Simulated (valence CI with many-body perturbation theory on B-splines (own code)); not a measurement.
Sg LXVII: fill in the table

Computed by configuration interaction combined with many-body perturbation theory (CI+MBPT): four valence electrons over a frozen Dirac-Fock core [Kr], a basis of 7 s, 7 p, 8 d, 6 f, 4 g, 1 h functions for each j, with the one-electron correlation potential Σ1, the two-electron term Σ2, the three-electron term Σ3, Breit, model QED; selected CI, second order for the rest, scaled by the run's own slope (own B-spline code, finite nucleus).

No measured spectrum was set against this ion. As an estimate, large intervals hold to a few tenths of a per cent, small ones and those within an open d or f shell to about a per cent. Excitations out of the core, of the other parity, are not computed and may begin above about 231 eV (a cautious bound); beyond it only levels of the ground parity were kept, without lifetimes.

| Level | E (cm⁻¹) |
| --- | --- |
| (4d3/2^4) J=0 | 0 |
| (4d3/2^3 4d5/2) J=1 | ? |
| (4d3/2^3 4d5/2) J=4 | 986420 |
| (4d3/2^3 4d5/2) J=2 | ? |
| (4d3/2^3 4d5/2) J=3 | 1021700 |
| (4d3/2^2 4d5/2^2) J=2 [a] | ? |
| (4d3/2^2 4d5/2^2) J=0 [a] | 1888200 |
| (4d3/2^2 4d5/2^2) J=4 [a] | 1906700 |
| (4d3/2^2 4d5/2^2) J=3 [a] | 1914900 |
| (4d3/2^2 4d5/2^2) J=5 | 1934600 |
| (4d3/2^2 4d5/2^2) J=6 | 1953000 |
| (4d3/2^2 4d5/2^2) J=1 | 1963800 |
| (4d3/2^2 4d5/2^2) J=3 [b] | 1973500 |
| (4d3/2^2 4d5/2^2) J=4 [b] | ? |
| (4d3/2^2 4d5/2^2) J=2 [b] | 1991300 |
| (4d3/2^2 4d5/2^2) J=2 [c] | ? |
| (4d3/2^2 4d5/2^2) J=4 [c] | 2082600 |
| (4d3/2^2 4d5/2^2) J=2 [d] | ? |
| (4d3/2^2 4d5/2^2) J=0 [b] | 2248400 |
| (4d3/2 4d5/2^3) J=4 [a] | 2873600 |

Levels are named by their leading jj configuration (3d3/2^4 stands for four electrons in 3d with j = 3/2), which in mixed levels can hold well under half, so a name can repeat and another be missing. Letters in brackets count levels of one name in rising energy.

Task: The levels stand in rising order. What does the calculation give for the missing energies?

Result: (4d3/2^3 4d5/2) J=1 920750; (4d3/2^3 4d5/2) J=2 1007300; (4d3/2^2 4d5/2^2) J=2 [a] 1883400; (4d3/2^2 4d5/2^2) J=4 [b] 1983300; (4d3/2^2 4d5/2^2) J=2 [c] 2056500; (4d3/2^2 4d5/2^2) J=2 [d] 2154500.

Run time: the calculation behind this took 44 s on one thread of Intel Xeon at 2.3 GHz. The host was shared with other jobs.
